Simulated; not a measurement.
`CC[O][InH][Cl]` + HCl → `[Cl][InH][Cl]` + `CCO`  (ligand exchange at the In–O bond)

Calculated with an electronic-structure code (gas phase, PBE0-D4/def2-TZVP geometries, no zero-point term in ΔE). CCSD(T)/CBS is the MP2 limit (def2-TZVPP, def2-QZVPP) plus CCSD(T) − MP2 in def2-TZVPP, frozen cores. This one scheme is used for every species. Functionals use def2-TZVPP. Elements past krypton have def2 core potentials. For In outer-core shells are correlated without core-valence functions, which leaves a few kJ/mol of doubt a bond. One conformer a species, not always the lowest.

`CC[O][InH][Cl]`:

```xyz
11

C     1.003    1.095   -0.064
C     0.900   -0.388    0.219
O     0.026   -1.040   -0.677
In   -1.927   -1.015   -0.462
Cl   -2.510   -0.015    1.564
H     1.298    1.267   -1.101
H     1.742    1.565    0.590
H     0.042    1.590    0.113
H     1.884   -0.858    0.098
H     0.596   -0.542    1.263
H    -3.054   -1.658   -1.544
```

HCl:

Z-matrix (Å, degrees):
```
Cl
H 1 1.279
```

`[Cl][InH][Cl]`:

Z-matrix (Å, degrees):
```
In
Cl 1 2.312
Cl 1 2.312 2 111.9
H 1 1.694 2 124.1 3 -180.0
```

`CCO`:

```xyz
9

C     0.771    0.109    0.477
C    -0.669   -0.069    0.048
O    -0.887    0.283   -1.303
H     0.892   -0.124    1.538
H     1.098    1.138    0.309
H     1.434   -0.556   -0.085
H    -1.321    0.587    0.629
H    -0.996   -1.101    0.240
H    -0.321   -0.266   -1.852
```

```
             level  ΔE (kJ/mol)  difference from CCSD(T)/CBS
           BLYP-D4        -72.6                          5.4
              BLYP        -82.8                         -4.8
           r2SCANh        -88.5                        -10.5
           r2SCAN0        -93.5                        -15.5
     CCSD/def2-SVP        -83.7                         -5.7
  CCSD(T)/def2-SVP        -79.9                         -1.9
    MP2/def2-TZVPP        -77.8                          0.2
SCS-MP2/def2-TZVPP        -79.4                         -1.4
     HF/def2-QZVPP       -110.2                        -32.2
SCS-MP2/def2-QZVPP        -79.6                         -1.6
       CCSD(T)/CBS        -78.0                            0
```

Largest T1 diagnostic among the species: 0.015.

In def2-TZVPP, CCSD(T) changes the Hartree–Fock value by +33.4 kJ/mol (the triples alone add +5.0 kJ/mol) and MP2 changes it by +33.4 kJ/mol. Leaving LDA and LC-ωPBE aside and taking each functional with its dispersion term where it has one, the values, not all of them listed here, spread over 19.4 kJ/mol, from BHLYP-D4 to BLYP-D4. LDA lies +7.9 kJ/mol from PBE without D4. The D4 term adds +8.1 kJ/mol with B3LYP and +4.7 kJ/mol with PBE0; it sums over pairs of atoms, weighted by their polarisabilities, and B3LYP, whose exchange is more repulsive, gets the larger term.

B3LYP here is the variant with VWN-RPA as its local correlation; programs differ in this.

CCSD(T)/CBS has its own doubt, a few kJ/mol and more with outer-core shells, so smaller differences from it don't rank the levels.

Wall times of runs on species here (2 to 11 atoms): CCSD(T)/def2-QZVPP single point, 0.95 s on 2 threads; CCSD(T)/def2-SVP single point (4 runs), 0.1 to 6 s each on 2 to 4 threads; BHLYP-D4/def2-TZVPP single point (4 runs), 0.25 to 3.1 s each on 2 to 4 threads; LC-wPBE/def2-TZVPP single point, 2.4 s on 4 threads; MP2/def2-QZVPP single point (3 runs), 6 to 18 s each on 2 to 4 threads; PBE0-D4/def2-TZVP vibrational analysis (4 runs), 1.5 s to 2.2 min each on 2 to 4 threads. The processor was Intel Xeon 6975P-C (where recorded). Some hosts were shared, so the times are rough. The program was a development build.
